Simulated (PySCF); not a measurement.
## NMR problem set

[PySCF 2.14.0 with density-fitted response routines: GFN2-xTB geometry; σ from GIAO-PBE0/pcSseg-1; J couplings at B3LYP/pcJ-1; isolated molecule; averaged over atoms made equivalent by symmetry, fast rotation or ring inversion; relativity neglected; a single conformation]

References, each an isolated molecule treated in the same way: ¹H and ¹³C vs TMS. Multiplet labels drop J under 1 Hz and among equivalent protons, and merge close values. Unscaled 3J(H,H) run several per cent high. Splittings of carbon signals by F and P are missing where no couplings were computed. Where no couplings were computed, multiplicities follow the n + 1 count of equivalent neighbours, and m marks all less simple cases (inequivalent or close neighbours, rings, F or P nearby). Shifts are as computed. Against solution values, carbons near 30 ppm lie about +3 ppm off and those near 130 ppm about +5 ppm. Of 1211 compounds with measured shifts, 218 miss one by over three times the rms of a fit or turn the order of signals round; such compounds aren't used in these exercises. OH and NH positions are gas-phase values without hydrogen bonding to other molecules.

Problem. C$_{7}$H$_{13}$FOSi. ¹H NMR (600 MHz, computed): δ 6.49 (m, 1H), 5.53 (m, 1H), 5.51 (m, 1H), 5.39 (m, 1H), 4.82 (m, 1H), 4.49 (m, 1H), 3.77 (s, 3H), 3.10 (m, 1H), 2.20 (m, 1H), 1.51 (m, 1H), 1.30 (m, 1H). ¹³C{¹H} NMR (computed): δ 152.2, 122.5, 119.6, 58.3, 48.5, 29.9, 4.4. What is it?

Solution. SMILES C=C[C@@]1([C@@H](F)OC)CC[SiH2]1. The formula gives 2 degrees of unsaturation (1 ring in the answer). 7 carbon signals for 7 carbons: no two carbons are equivalent. Carbon types of the structure: 1 × C, 2 × CH, 3 × CH2, 1 × CH3, leaving 2 H on heteroatoms. δC 152.2: alkene CH; as expected for a trigonal carbon in a double bond. δC 122.5: sp3 CH bonded to F and O; 2 electronegative neighbours deshield it. δC 119.6: terminal =CH2 carbon; the olefinic region. δC 58.3: methyl carbon bonded to O; deshielded by the electronegative neighbour.

The data come from this structure; uniqueness wasn't tested.

Problem. C$_{2}$H$_{5}$NO. ¹H NMR (400 MHz, computed): δ 7.40 (q, J = 6.6 Hz, 1H), 6.70 (br s, 1H), 1.98 (d, J = 6.6 Hz, 3H). ¹³C{¹H} NMR (computed): δ 146.0, 19.7. Identify the compound.

Solution. (E)-acetaldoxime. The formula gives 1 degree of unsaturation (no ring in the answer). 2 carbon signals for 2 carbons: no two carbons are equivalent. Carbon types of the structure: 1 × CH, 1 × CH3, leaving 1 H on heteroatoms. δC 146.0: C=N carbon. δC 19.7: methyl carbon; aliphatic region, no heteroatom directly attached. δH 7.40: hydrogen on a C=N carbon. δH 6.70: hydrogen on a N–OH oxygen; labile proton, position sensitive to the medium. The protons at 1.98 and 7.40 share a coupling of 6.6 Hz (vicinal).

Wall times: B3LYP/pcJ-1 indirect spin-spin coupling (9 atoms), 24 s; PBE0/pcSseg-1 NMR shielding (2 runs, 9 to 23 atoms), 8.3 to 49 s each. They ran on one thread of Arm Neoverse V2 (where recorded). The times give a sense of scale, and aren't a controlled comparison. Some hosts were shared with other jobs.
